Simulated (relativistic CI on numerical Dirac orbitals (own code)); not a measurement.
# Db⁴⁺ (6d) in a crystal field

Calculated by Dirac-Coulomb-Breit CI, separate exchange-only KLI orbitals for each configuration, model QED (radiative potential, 1s self-energy scaled to tabulated hydrogen-like ionisation energies), valence Slater integrals scaled by 0.85, one configuration in a parametric crystal field (own radial code).

Field parameters in Wybourne normalisation: Td as Oh with Dq negative (B⁴₀ = 21Dq, B⁴₄ = √(5/14) B⁴₀). The field is a parameter set, without covalency.

S and J are read from ⟨S²⟩ = S(S + 1) and ⟨J²⟩ = J(J + 1) of each level; they are not fictitious spins.

Td, 10Dq = -4200 cm⁻¹, the lowest 3 levels:

```tsv
E (cm⁻¹)	Degeneracy	Irrep	S	J
0.0	4	Γ8	0.50	1.55
10936	4	Γ8	0.50	2.47
13054	2	Γ7	0.50	2.50
```

Td, 10Dq = -7600 cm⁻¹, the lowest 3 levels:

```csv
E (cm⁻¹),Degeneracy,Irrep,S,J
0.0,4,Γ8,0.50,1.63
12033,4,Γ8,0.50,2.41
15303,2,Γ7,0.50,2.50
```

The free-ion ground term has S = 1/2. Every field shown keeps that spin.

Levels of this model without a field, named by their leading LS term: 2D_3/2 0, 2D_5/2 10973 cm⁻¹.
